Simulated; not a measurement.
The cluster is a nanodiamond model with a neutral vacancy, C34H36, in its triplet state. By single points with B3LYP-D3(BJ)/def2-SVP the triplet is the lowest of the spin states computed. This state lies 0.29 eV below the broken-symmetry singlet at the restricted geometry.

B3LYP has the VWN-RPA correlation part, as in Gaussian. 

Z-matrix (Å, degrees):
```
C
C 1 1.5174
H 2 1.1183 1 107.78
C 1 1.5174 2 114.82 3 58.18
H 4 1.1183 1 107.78 2 -58.18
C 4 1.5293 5 109.14 1 -116.86
H 6 1.1114 4 110.89 5 -61.58
C 6 1.5293 7 110.89 4 114.74
H 8 1.1183 6 109.14 7 61.58
C 8 1.5174 9 107.78 6 -116.86
C 10 1.5174 8 114.82 9 58.18
H 11 1.1183 10 107.78 8 -58.18
C 11 1.5293 12 109.14 10 -116.86
H 13 1.1114 11 110.89 12 -61.58
C 13 1.5440 14 110.23 11 -122.63
H 15 1.1111 13 109.63 14 58.46
H 15 1.1111 16 106.79 6 -118.70
C 1 1.5449 2 109.17 3 -64.77
H 18 1.1203 1 101.20 2 63.13
C 18 1.5316 19 106.04 1 120.97
H 20 1.1120 18 107.75 19 61.72
C 20 1.5285 21 109.64 18 120.04
H 22 1.1115 20 110.00 21 -53.91
H 22 1.1117 23 107.15 20 -120.09
C 22 1.5278 23 110.52 24 -120.07
H 25 1.1120 22 109.95 23 59.66
C 18 1.5316 19 106.04 1 -120.97
H 27 1.1120 18 107.75 19 -61.72
C 27 1.5285 28 109.64 18 -120.04
H 29 1.1115 27 110.00 28 53.91
H 29 1.1117 30 107.15 27 120.09
C 29 1.5278 30 110.52 31 120.07
H 32 1.1120 29 109.95 30 -59.66
C 20 1.5341 21 108.57 18 -117.16
H 34 1.1264 20 107.41 21 -53.92
C 34 1.5009 35 108.28 20 119.69
C 36 1.5009 34 117.70 35 79.61
H 37 1.1264 36 108.28 34 -79.61
C 36 1.5146 34 119.44 35 -79.43
H 39 1.1253 36 107.63 34 79.34
C 27 1.5341 28 108.57 18 117.16
H 41 1.1264 27 107.41 28 53.92
C 41 1.5009 42 108.28 27 -119.69
C 43 1.5009 41 117.70 42 -79.61
H 44 1.1264 43 108.28 41 79.61
C 43 1.5146 44 119.44 45 -79.43
H 46 1.1253 43 107.63 44 79.34
C 37 1.5341 38 107.41 36 119.69
H 48 1.1120 37 108.57 38 53.92
C 48 1.5285 49 109.64 37 122.80
H 50 1.1115 48 110.00 49 53.91
H 50 1.1117 51 107.15 48 120.09
C 50 1.5278 51 110.52 52 120.07
H 53 1.1120 50 109.95 51 -59.66
C 48 1.5316 49 107.75 37 -117.16
H 55 1.1203 48 106.04 49 -61.72
C 55 1.5316 56 106.04 10 120.97
H 57 1.1120 55 107.75 56 61.72
C 57 1.5285 58 109.64 55 120.04
H 59 1.1115 57 110.00 58 -53.91
H 59 1.1117 60 107.15 57 -120.09
C 59 1.5278 60 110.52 61 -120.07
H 62 1.1120 59 109.95 60 59.66
C 37 1.5556 38 105.61 36 -122.29
H 64 1.1122 37 106.59 38 -49.94
C 64 1.5276 65 109.57 37 -119.09
H 66 1.1117 64 110.34 65 59.11
H 66 1.1117 67 107.15 64 120.15
C 66 1.5275 67 110.34 68 120.15
H 69 1.1122 66 109.57 67 -59.11
```
Charge 0, spin multiplicity 3.

Question: What dipole moment, total energy and highest occupied spin orbital does B3LYP-D3(BJ)/def2-SVP // PBE-D3(BJ)/def2-SVP give?

Answer: 
- dipole moment: 0.69 D
- total energy: -1316.4909 Ha
- highest occupied spin orbital: -4.00 eV
